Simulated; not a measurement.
**A barrier at the coupled-cluster level**

Start structure (CH₅AlBrCl, singlet), relaxed at PBE0-D4/def2-TZVP:

```
atom    x (Å)    y (Å)    z (Å)
 Al1  -0.1657  -0.7795   0.2647
  H2  -0.4480  -2.2031  -0.3614
  C3  -1.1660   0.8354  -0.1451
 Cl4   0.9531  -0.7964   2.0888
  H5   2.8037  -0.3008   0.0475
 Br6   2.1657  -0.2373  -1.2286
  H7  -0.6189   1.7378   0.1381
  H8  -1.4108   0.9014  -1.2091
  H9  -2.1129   0.8424   0.4053
```

The step: CH₄AlCl ([CH3][AlH][Cl]) + HBr → CH₃AlBrCl ([CH3][Al]([Cl])[Br]) + H₂; bonds formed: H2–H5; dative contacts that become bonds: Al1–Br6; bonds broken: Al1–H2, H5–Br6. Basis: def2-TZVPP and def2-QZVPP; cores frozen in the correlated methods. Filled d shells of the heavier atoms are correlated. The def2 sets are not built for correlating such inner shells, so the correlated values are less sure here. Extrapolation: Hartree–Fock as exp(−7.88 √X), correlation as X^−2.97. Energies below are by CCSD(T) at an estimated basis limit (MP2 extrapolated from triple and quadruple zeta, plus CCSD(T) − MP2 in triple zeta).

Problem. What are the electronic barrier and the energy of the step, from the start structure to the end structure? (To be estimated.)

Solution. By the calculation: Barrier 0.249 eV; step energy -1.312 eV (downhill); reverse barrier, their difference, 1.561 eV. Barrier and step energy count from the start structure, the reverse barrier from the end structure.

The saddle point: One imaginary mode of 284i cm⁻¹.
```tsv
pair	start (Å)	saddle (Å)	end (Å)
Al1–Br6	2.82	2.75	2.26
H2–H5	3.79	1.51	0.75
Al1–H2	1.58	1.63	2.39
H5–Br6	1.43	1.50	3.10
```

Zero-point energy (harmonic, PBE0-D4): ZPE is 1.399 eV at the start and 1.387 eV at the saddle, so the barrier goes from 0.249 to 0.237 eV.

The T1 diagnostic stays at or below 0.009.

Labels in which every atom is bracketed show which atoms are joined, not bond orders.

For scale, one of the runs: CCSD(T)/def2-TZVPP, 233 basis functions, launched by `dft run in.yaml --threads 8 --pin off --events-out ev --progress --plain --max-ram 19148MiB`. The run took 47 s on 8 CPU threads of an Intel Xeon Platinum 8488C (shared host), with 4 GiB of host memory at its peak.
